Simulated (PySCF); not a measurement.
C$_{4}$H$_{11}$S, charge +1, singlet, geometry from GFN2-xTB; MP2/STO-3G (PySCF).

A correct input:

Input for PySCF:
```python
from pyscf import gto, scf, mp

mol = gto.Mole()
mol.atom = '''
    C     2.65163422    0.28788914   -0.44377331
    C     1.45655894   -0.59043828   -0.13844272
    S     0.01153665    0.44851711    0.34251951
    C    -1.41186711   -0.69933529    0.10754334
    C    -2.70156834    0.08552028   -0.00850924
    H     3.50740215   -0.34707671   -0.66143455
    H     2.47361898    0.92006945   -1.31035978
    H     2.90962860    0.91585434    0.40501598
    H     1.16950649   -1.19937000   -0.99441373
    H     1.65071370   -1.23236994    0.72069614
    H    -0.11452144    1.09570859   -0.84108413
    H    -1.22128642   -1.30277740   -0.77869692
    H    -1.41868801   -1.33682820    0.99153925
    H    -3.53222768   -0.61292782   -0.07986711
    H    -2.86573338    0.71067169    0.86532440
    H    -2.71154572    0.71095726   -0.89794014
'''
mol.basis = 'sto-3g'
mol.charge = 1
mol.verbose = 4
mol.build()

mf = scf.RHF(mol)
mf.kernel()

pt = mp.MP2(mf)
pt.kernel()
print('E(MP2) = %.10f' % pt.e_tot)
mf.analyze()
```

It converges to -549.29173 Eh.

Edit:
```diff
 mf = scf.RHF(mol)
-mf.kernel()
```

Q: Predict the outcome of the edited job.

A: The SCF wasn't run ahead of the correlated step. The program accepts it and gives the same energy as the correct input, -549.29173 Eh, so here the slip does no harm.

Edit:
```diff
 '''
-mol.basis = 'sto-3g'
+mol.basis = 'sto-33g'
 mol.charge = 1
```

Q: What happens when this is run?

A: The basis name is misspelt as sto-33g. The program stops before any SCF cycle: `pyscf.lib.exceptions.BasisNotFoundError: sto-33g`.

Edit:
```diff
 mf = scf.RHF(mol)
+mf.max_cycle = 2
 mf.kernel()
```

Q: What does the program do after this edit?

A: The correlated step ran on an unconverged SCF. The run doesn't converge: `SCF not converged.`.

Edit:
```diff
 mol.basis = 'sto-3g'
-mol.charge = 1
+mol.charge = 2
 mol.build()
```

Q: What does the program do after this edit?

A: The charge was typed as 2. The program stops before any SCF cycle: `RuntimeError: Electron number 49 and spin 0 are not consistent`.
